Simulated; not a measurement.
The same path of GaH$_{6}$NSi (9 atoms, charge 0, multiplicity 1) was run twice with different band settings. Lost on the way: Ga1–Si2, N3–H4. Made: Si2–H4.

Theory: RKS PBE0-D4/def2-SVP.

Relaxed end points:

```xyz
9
Properties=species:S:1:pos:R:3
Ga -0.724 -0.118 -0.609
Si 1.068 1.278 0.174
N -0.963 -1.715 0.216
H -0.394 -2.050 0.985
H -1.726 0.192 -1.775
H 2.088 1.503 -0.902
H 0.559 2.624 0.592
H 1.774 0.672 1.349
H -1.682 -2.385 -0.031
```

```xyz
9
Properties=species:S:1:pos:R:3
Ga -1.780 -0.240 -0.900
Si 1.386 0.629 0.567
N -1.190 -1.641 -0.134
H 1.336 -0.773 1.049
H -2.147 1.113 -1.527
H 2.520 0.845 -0.381
H 0.121 0.969 -0.175
H 1.498 1.595 1.700
H -1.746 -2.497 -0.200
```

Common settings: movable images 7; spring 5.0 eV/Å²; start path through a guess of the saddle point; force threshold 0.03 eV/Å; iteration limit 60; end points relaxed.

| run | climbing image | optimiser |
| --- | --- | --- |
| 1 | yes | quadratic models (default) |
| 2 | from the first iteration | fire |

Task: What does each run give, and how far can it be trusted?

Result: Run 1: converged after 16 iterations, highest image 3.599 eV above the first end. Neighbouring images differ by up to 2.3 eV, so the band resolves the path poorly. A vibrational analysis at the climbing image gives one clearly imaginary mode, 1345i cm⁻¹: a first-order saddle point.
Run 2: not converged after 60 iterations, highest image 3.599 eV above the first end. The band didn't meet its force threshold, so its energies are provisional: the largest band force was still 0.06 eV/Å, and over the last iterations the top stayed at 3.60 eV.
The orbitals stay closed-shell, which can raise the energy where a bond breaks towards radicals; this wasn't checked here.

Cost: 5 timed runs behind this (1 unconverged or failed) lasted 20 s to 12 min of wall time each (median 79 s), on 2 threads of Intel Xeon Platinum 8488C (Sapphire Rapids). For example: PBE0-D4/def2-SVP relaxation (2 runs, 9 atoms), 20 to 46 s each; PBE0-D4/def2-SVP vibrational analysis, 79 s; PBE0-D4/def2-SVP path search (9 atoms), 4 min. The times give a sense of scale, and aren't a controlled comparison. The hosts were shared, and the program was a development build.
